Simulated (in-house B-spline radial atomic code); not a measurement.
Inner levels of roentgenium as electrons are removed. A shift is the extra binding of the orbital against the neutral atom ([Rn] 5f14 6d10 7s1). The density at the nucleus is averaged over the nuclear charge. Computed with a radial B-spline atomic code at the basis-set limit: Dirac-Hartree-Fock, average of the configuration, finite nuclei.

For ions that NIST doesn't list, the configuration is carried over from the isoelectronic series.

```json
{"ion": "Rg", "configuration": "[Rn] 5f14 6d10 7s1", "shift of 5p1/2 (eV)": "0", "shift of 5d5/2 (eV)": "0", "shift of 2p3/2 (eV)": "0", "radius of 5p1/2 (bohr)": "0.47364", "radius of 5d5/2 (bohr)": "0.61547", "radius of 2p3/2 (bohr)": "0.045101", "Σ<r²> (bohr²)": "77.781", "change of density at nucleus (bohr⁻³)": "-"}
{"ion": "Rg+", "configuration": "[Rn] 5f14 6d9 7s1", "shift of 5p1/2 (eV)": "?", "shift of 5d5/2 (eV)": "?", "shift of 2p3/2 (eV)": "?", "radius of 5p1/2 (bohr)": "?", "radius of 5d5/2 (bohr)": "?", "radius of 2p3/2 (bohr)": "?", "Σ<r²> (bohr²)": "?", "change of density at nucleus (bohr⁻³)": "?"}
{"ion": "Rg2+", "configuration": "[Rn] 5f14 6d7 7s2", "shift of 5p1/2 (eV)": "25.797", "shift of 5d5/2 (eV)": "25.847", "shift of 2p3/2 (eV)": "26.047", "radius of 5p1/2 (bohr)": "0.47367", "radius of 5d5/2 (bohr)": "0.61588", "radius of 2p3/2 (bohr)": "0.045101", "Σ<r²> (bohr²)": "63.369", "change of density at nucleus (bohr⁻³)": "2565.2"}
{"ion": "Rg3+", "configuration": "[Rn] 5f14 6d6 7s2", "shift of 5p1/2 (eV)": "39.534", "shift of 5d5/2 (eV)": "39.573", "shift of 2p3/2 (eV)": "39.961", "radius of 5p1/2 (bohr)": "0.47367", "radius of 5d5/2 (bohr)": "0.61586", "radius of 2p3/2 (bohr)": "0.045101", "Σ<r²> (bohr²)": "57.701", "change of density at nucleus (bohr⁻³)": "3134.7"}
{"ion": "Rg4+", "configuration": "[Rn] 5f14 6d5 7s2", "shift of 5p1/2 (eV)": "?", "shift of 5d5/2 (eV)": "?", "shift of 2p3/2 (eV)": "?", "radius of 5p1/2 (bohr)": "?", "radius of 5d5/2 (bohr)": "?", "radius of 2p3/2 (bohr)": "?", "Σ<r²> (bohr²)": "?", "change of density at nucleus (bohr⁻³)": "?"}
{"ion": "Rg5+", "configuration": "[Rn] 5f14 6d5 7s1", "shift of 5p1/2 (eV)": "66.779", "shift of 5d5/2 (eV)": "66.75", "shift of 2p3/2 (eV)": "67.561", "radius of 5p1/2 (bohr)": "0.47363", "radius of 5d5/2 (bohr)": "0.6157", "radius of 2p3/2 (bohr)": "0.045101", "Σ<r²> (bohr²)": "47.019", "change of density at nucleus (bohr⁻³)": "1750.3"}
{"ion": "Rg6+", "configuration": "[Rn] 5f14 6d5", "shift of 5p1/2 (eV)": "79.914", "shift of 5d5/2 (eV)": "79.837", "shift of 2p3/2 (eV)": "80.834", "radius of 5p1/2 (bohr)": "0.4736", "radius of 5d5/2 (bohr)": "0.61557", "radius of 2p3/2 (bohr)": "0.045101", "Σ<r²> (bohr²)": "41.711", "change of density at nucleus (bohr⁻³)": "-517.2"}
{"ion": "Rg7+", "configuration": "[Rn] 5f14 6d4", "shift of 5p1/2 (eV)": "96.77", "shift of 5d5/2 (eV)": "96.618", "shift of 2p3/2 (eV)": "98.114", "radius of 5p1/2 (bohr)": "0.47358", "radius of 5d5/2 (bohr)": "0.61542", "radius of 2p3/2 (bohr)": "0.0451", "Σ<r²> (bohr²)": "38.407", "change of density at nucleus (bohr⁻³)": "-227.4"}
```

Question: Fill in the row of Rg+.

Answer: shift of 5p1/2 (eV): 10.908; shift of 5d5/2 (eV): 10.934; shift of 2p3/2 (eV): 10.947; radius of 5p1/2 (bohr): 0.47365; radius of 5d5/2 (bohr): 0.6158; radius of 2p3/2 (bohr): 0.045101; Σ<r²> (bohr²): 68.539; change of density at nucleus (bohr⁻³): 277.

Question: Fill in the row of Rg4+.

Answer: shift of 5p1/2 (eV): 54.238; shift of 5d5/2 (eV): 54.248; shift of 2p3/2 (eV): 54.914; radius of 5p1/2 (bohr): 0.47366; radius of 5d5/2 (bohr): 0.61581; radius of 2p3/2 (bohr): 0.045101; Σ<r²> (bohr²): 52.863; change of density at nucleus (bohr⁻³): 3735.7.

Time and hardware: 8 timed runs behind this took 1.5 to 3.8 s of wall time each (median 2 s), on one thread (processor not recorded).
